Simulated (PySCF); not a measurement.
A series of related molecules.

All values: PBE0/pcSseg-1 (PySCF) at GFN2-xTB geometries, gas phase, one conformer each.

(1) Rank by LUMO energy, highest first.
A. `C[C@@H]1C[SiH2][C@@H]1C`
B. `C[C@@H]1[SiH2]C[C@H]1C(F)(F)F`
C. `[H]/N=C\[C@@H]1C[SiH2][C@H]1C`
D. `[C@H]1(N=C)[C@@H](C)[SiH2]C1`
E. `C=CC[C@@H]1C[SiH2][C@H]1C`

(2) Rank by the highest Hirshfeld charge on any atom, lowest value first.
A. `C[C@@H]1[SiH2]C[C@@H]1C(Cl)Cl`
B. `C[C@@H]1[SiH2]C[C@H]1C(F)(F)F`
C. `C1[SiH2][C@@H]([C@@H]1C)C`

Results:

(1) A (0.53 eV), E (0.35 eV), B (0.00 eV), D (-0.21 eV), C (-0.35 eV).

(2) A (+0.325 e), C (+0.337 e), B (+0.355 e).

All values together:

```csv
SMILES,formula,μ (D),HOMO (eV),LUMO (eV),lowest IAO charge (e),highest IAO charge (e),lowest Hirshfeld charge (e),highest Hirshfeld charge (e)
C=CC[C@@H]1C[SiH2][C@H]1C,C7H14Si,0.18,-7.22,0.35,-0.543 (C),+0.718 (Si),-0.166 (C),+0.339 (Si)
C=N[C@@H]1C[SiH2][C@@H]1C,C5H11NSi,1.34,-7.15,-0.21,-0.537 (C),+0.724 (Si),-0.169 (C),+0.336 (Si)
C[C@@H]1[SiH2]C[C@H]1OC(F)(F)F,C5H9F3OSi,3.13,-8.10,0.01,-0.547 (C),+0.945 (C),-0.168 (C),+0.355 (Si)
C[C@@H]1[SiH2]C[C@H]1C(F)(F)F,C5H9F3Si,2.53,-8.05,0.00,-0.544 (C),+0.803 (C),-0.169 (C),+0.355 (Si)
C[C@@H]1[SiH2]C[C@@H]1N([SiH3])[SiH3],C4H15NSi3,0.70,-6.77,0.31,-0.768 (N),+0.736 (Si),-0.252 (N),+0.344 (Si)
C[C@@H]1[SiH2]C[C@@H]1C(F)=C(F)F,C6H9F3Si,1.99,-7.17,0.05,-0.539 (C),+0.725 (Si),-0.168 (C),+0.338 (Si)
C[C@@H]1[SiH2]C[C@@H]1C(Cl)Cl,C5H10Cl2Si,2.14,-7.85,0.01,-0.543 (C),+0.720 (Si),-0.176 (C),+0.325 (Si)
C[C@@H]1C[SiH2][C@@H]1C,C5H12Si,0.28,-7.49,0.53,-0.543 (C),+0.717 (Si),-0.167 (C),+0.337 (Si)
[H]/N=C\[C@@H]1C[SiH2][C@H]1C,C5H11NSi,2.50,-7.04,-0.35,-0.540 (C),+0.727 (Si),-0.242 (N),+0.348 (Si)
```

Conformers: `[CH2:1]=[CH:2][CH2:3][C@@H:4]1[CH2:5][SiH2:6][C@H:7]1[CH3:8]` with C1–C2–C3–C4 -117°, C2–C3–C4–C5 180°, C3–C4–C5–Si6 -135°, C4–C5–Si6–C7 10°, C5–Si6–C7–C8 -130°, C3–C4–C7–Si6 134°; `[CH2:1]=[N:2][C@@H:3]1[CH2:4][SiH2:5][C@@H:6]1[CH3:7]` with C1–N2–C3–C4 -126°, N2–C3–C4–Si5 -92°, C3–C4–Si5–C6 -18°, C4–Si5–C6–C7 139°, N2–C3–C6–Si5 90°; `[CH3:1][C@@H:2]1[SiH2:3][CH2:4][C@H:5]1[O:6][C:7]([F:8])([F:9])[F:10]` with C4–C5–O6–C7 -162°, C1–C2–Si3–C4 -129°, C2–Si3–C4–C5 10°, Si3–C4–C5–O6 -133°, C1–C2–C5–C4 136°; `[CH3:1][C@@H:2]1[SiH2:3][CH2:4][C@H:5]1[C:6]([F:7])([F:8])[F:9]` with C1–C2–Si3–C4 -128°, C2–Si3–C4–C5 9°, Si3–C4–C5–C6 -132°, C1–C2–C5–C4 135°; `[CH3:1][C@@H:2]1[SiH2:3][CH2:4][C@@H:5]1[N:6]([SiH3:7])[SiH3:8]` with C4–C5–N6–Si7 163°, C1–C2–Si3–C4 -100°, C2–Si3–C4–C5 -16°, Si3–C4–C5–N6 147°, C1–C2–C5–C4 96°; `[CH3:1][C@@H:2]1[SiH2:3][CH2:4][C@@H:5]1[C:6]([F:7])=[C:8]([F:9])[F:10]` with C4–C5–C6–F7 -46°, C1–C2–Si3–C4 -136°, C2–Si3–C4–C5 14°, Si3–C4–C5–C6 100°, C1–C2–C5–C4 143°; `[CH3:1][C@@H:2]1[SiH2:3][CH2:4][C@@H:5]1[CH:6]([Cl:7])[Cl:8]` with C4–C5–C6–Cl7 71°, C1–C2–Si3–C4 -138°, C2–Si3–C4–C5 13°, Si3–C4–C5–C6 105°, C1–C2–C5–C4 144°; `[CH3:1][C@@H:2]1[CH2:3][SiH2:4][C@@H:5]1[CH3:6]` with C1–C2–C3–Si4 -142°, C2–C3–Si4–C5 13°, C3–Si4–C5–C6 105°, C1–C2–C5–Si4 140°; `[H]/[N:7]=[CH:6]\[C@H:5]1[C@H:2]([CH3:1])[SiH2:3][CH2:4]1` with C4–C5–C6–N7 -134°, C1–C2–Si3–C4 -131°, C2–Si3–C4–C5 11°, Si3–C4–C5–C6 -134°, C1–C2–C5–C4 139°.

Time and hardware: 9 timed runs behind this (PBE0/pcSseg-1 NMR shielding; inputs of 18 to 23 atoms) took 53 s to 3.4 min of wall time each (median 2 min), on one thread of Arm Neoverse V1 or Intel Xeon at 2.5 GHz. The hosts were shared with other jobs, which can slow a run.
